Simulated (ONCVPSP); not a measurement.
**Building the ONCV potential for Rb (PW91, scalar-relativistic).**

ONCVPSP 4.0.1 was run on this input:

```
# ATOM AND REFERENCE CONFIGURATION
# atsym  z   nc   nv     iexc    psfile
  Rb 37.00    8    1  -109134      upf
#
#   n    l    f
    1    0    2.00
    2    0    2.00
    2    1    6.00
    3    0    2.00
    3    1    6.00
    3    2   10.00
    4    0    2.00
    4    1    6.00
    5    0    1.00
#
# PSEUDOPOTENTIAL AND OPTIMIZATION
# lmax
    3
#
#   l,   rc,      ep,       ncon, nbas, qcut
    0    3.40    0.00    4    7    2.40
    1    3.30    0.21    4    7    2.30
    2    3.45    0.33    4    7    2.80
    3    3.65    0.02    5    9    2.90
#
# LOCAL POTENTIAL
# lloc, lpopt,  rc(5),   dvloc0
    4    5    2.75   -1.00
#
# VANDERBILT-KLEINMAN-BYLANDER PROJECTORs
# l, nproj, debl
    0    2    3.60
    1    2    3.50
    2    2    3.70
    3    1    0.30
#
# MODEL CORE CHARGE
# icmod, fcfact, rcfact
    0    0.00    0.00
#
# LOG DERIVATIVE ANALYSIS
# epsh1, epsh2, depsh
   -2.00    5.00    0.02
#
# OUTPUT GRID
# rlmax, drl
    6.00    0.01
#
# TEST CONFIGURATIONS
# ncnf
    2
# nvcnf
#   n    l    f
    1
    5    0    0.50
#
    2
    5    0    0.00
    5    1    1.00
#
```

Command:

```bash
oncvpsp.x < Rb.dat > Rb.out
```

The program printed (shortened: citation, most of the input echo, consistency checks and plot data are left out):

```
[... start of the log left out ...]
         0.00001     0.00027       18.13

Calculating optimized projector #   2

 for l=   1

    Fraction of norm inside rc  0.167204
    Optimizing pswf for qcut=   2.30 a_B^-1,  ecut=   2.63 Ha
    Residual kinetic energy error=  4.22D-01 Ha

    Energy error per electron        Cutoff
         Ha          eV             Ha
         0.01000     0.27211        7.20
         0.00100     0.02721       11.52
         0.00010     0.00272       18.58
         0.00001     0.00027       28.54

   Wellstate for l =  2  n =  5
     eigenvalue =   0.3300
     asymptotic potential =   0.8300
     half-point radius =  7.2194

   Wellstate for l =  2  n =  9
     eigenvalue =   4.0300
     asymptotic potential =   4.5300
     half-point radius =  5.9801

Calculating optimized projector #   1

 for l=   2

    Fraction of norm inside rc  0.330422
    Optimizing pswf for qcut=   2.80 a_B^-1,  ecut=   3.93 Ha
    Residual kinetic energy error=  8.58D+01 Ha
 ERROR pspot:  first pseudo wave function has node,          program will stop
 ERROR pspot: try changing psp parameters for this l
```

The run stopped because the optimised pseudo-wave of the first projector has a node, so the radial equation cannot be inverted for a potential.

The run took about 6.3 s on one core of a shared server CPU.
